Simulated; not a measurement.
Results of a calculation; reference values are marked as such.
Species: neutral lanthanum. Configuration: [Xe] 5d1 6s2. Code: a radial shooting solver on a logarithmic mesh with Libxc functionals. Model: scalar-relativistic Kohn-Sham, LDA (Slater exchange, Perdew-Wang correlation), spin-unpolarised, spherical densities, point nucleus.

Normalised radial functions P(r) = r R(r), r in bohr:

```
   r/bohr * 4d (the largest magnitude, 1.27, reaches the edge; | marks zero)
 0.001771                             *
 0.002112                             *
 0.002518                             *
 0.003003                             *
 0.003552                             *
 0.004236                             *
 0.005051                             *
 0.006023                             *
 0.007182                             *
 0.008564                             *
  0.01013                             *
  0.01208                             *
   0.0144                             *
  0.01718                             *
  0.02048                             *
  0.02423                             |*
  0.02889                             |*
  0.03445                             |*
  0.04108                             | *
  0.04899                             |  *
  0.05795                             |   *
   0.0691                             |     *
   0.0824                             |       *
  0.09825                             |         *
   0.1172                             |            *
   0.1386                             |             *
   0.1653                             |              *
   0.1971                             |             *
    0.235                             |          *
   0.2802                             |    *
   0.3341                          *  |
   0.3953                  *          |
   0.4713          *                  |
    0.562    *                        |
   0.6702  *                          |
   0.7991    *                        |
   0.9453        *                    |
    1.127              *              |
    1.344                   *         |
    1.603                        *    |
    1.911                           * |
    2.261                            *|
    2.696                             *
    3.215                             *
    3.834                             *
    4.571                             *
    5.407                             *
    6.448                             *
    7.689                             *
    9.169                             *
    10.93                             *
    13.04                             *
    15.42                             *
    18.39                             *
    21.93                             *
    26.15                             *
    31.18                             *
    36.88                             *
    43.98                             *
    52.45                             *
```

4d: eigenvalue -103.83 eV, 1 radial node at r = 0.316 bohr, <r> = 0.768 bohr, 90 % of the charge inside 1.16 bohr.

The calculation behind this took 0.13 s (wall time) on one thread of Arm Neoverse V2. The host was shared with other jobs, which can slow a run.
